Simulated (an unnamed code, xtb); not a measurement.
## Relative energy of two structures of C2H3LiOZn

We compare I, a singlet given by its coordinates, with II, a singlet given by its coordinates. Both are isolated molecules in the gas phase, relaxed with B3LYP/6-31G*.

I (Å):

```xyz
8

C    -1.1460   -1.3027    0.7026
C    -1.8564   -0.1784    0.9687
Li   -0.5289    1.9152   -0.6107
O    -1.5281    0.9983    0.4076
Zn    0.0823   -0.4734   -0.4732
H    -1.3902   -2.2623    1.1417
H     0.8312    0.6504   -1.3492
H    -2.7244   -0.1460    1.6402
```

Close contacts (Å): C1–C2 1.36, C1–Zn5 1.89, C2–O4 1.34, Li3–O4 1.70, Li3–Zn5 2.47, C1–H6 1.08, C2–H8 1.10, Li3–H7 2.00, Zn5–H7 1.61.

II (Å):

```xyz
8

C     0.1354    1.0968    0.9172
C     1.4730    1.3268    1.0099
Li   -1.5795    0.3804    3.1946
O    -0.6822    0.7740    1.8960
Zn    2.5690    1.7829   -0.4355
H    -0.3604    1.1779   -0.0633
H     1.8891    1.2262    2.0176
H     3.4873    2.1612   -1.6247
```

Close contacts (Å): C1–C2 1.36, C1–O4 1.32, C2–Zn5 1.87, Li3–O4 1.63, C1–H6 1.10, C2–H7 1.09, Zn5–H8 1.55.

Problem. Estimate E(II) − E(I) at the level CCSD(T)/def2-SVP + ΔMP2/def2-TZVPP.

Solution. Calculated at CCSD(T)/def2-SVP + ΔMP2/def2-TZVPP: E(II) − E(I) = +7.06 kJ/mol, so structure I lies lower.

How the difference moves with the method:

```json
{"level": "B3LYP/6-31G*", "geometry": "B3LYP/6-31G*", "E(II) − E(I) (kJ/mol)": "+27.98", "departure from the last row (kJ/mol)": "+20.92", "job, with rough time for the two": "optimisation, 41 s"}
{"level": "HF/def2-SVP", "geometry": "B3LYP/6-31G*", "E(II) − E(I) (kJ/mol)": "+3.97", "departure from the last row (kJ/mol)": "−3.09", "job, with rough time for the two": "part of the CCSD(T) run"}
{"level": "MP2/def2-SVP", "geometry": "B3LYP/6-31G*", "E(II) − E(I) (kJ/mol)": "+17.83", "departure from the last row (kJ/mol)": "+10.77", "job, with rough time for the two": "part of the CCSD(T) run"}
{"level": "CCSD(T)/def2-SVP", "geometry": "B3LYP/6-31G*", "E(II) − E(I) (kJ/mol)": "+19.83", "departure from the last row (kJ/mol)": "+12.77", "job, with rough time for the two": "single point"}
{"level": "CCSD(T)/def2-SVP + ΔMP2/def2-TZVPP", "geometry": "B3LYP/6-31G*", "E(II) − E(I) (kJ/mol)": "+7.06", "departure from the last row (kJ/mol)": "", "job, with rough time for the two": "single point, 23 s"}
```

None of the levels shown reverses the order. The largest departure from CCSD(T)/def2-SVP + ΔMP2/def2-TZVPP is that of B3LYP/6-31G*, 20.92 kJ/mol. Levels run at GFN2-xTB geometries aren't shown. The last row adds to CCSD(T) the change of the MP2 difference between the two basis sets, here −12.77 kJ/mol, a large step that makes the value less sure.

With harmonic frequencies from B3LYP/6-31G* (ideal gas, rigid rotor, one conformer each, 298.15 K, 1 atm): on the last row, ΔE + ΔZPE = +6.31, ΔH = +8.23, ΔG = +2.86 kJ/mol.

The correlated steps freeze 8 core orbitals; the last core shell of Li and Zn is correlated, in a basis made for valence electrons. Codes used: unnamed code; the last row on 1 thread of AMD EPYC 9R45 96-Core Processor (Zen 5) on a shared host.

Cost: 14 timed runs behind this (inputs of 8 atoms), on one thread of AMD EPYC 9R45 (Zen 5). The machines were shared with other jobs. The unnamed code was a development build.
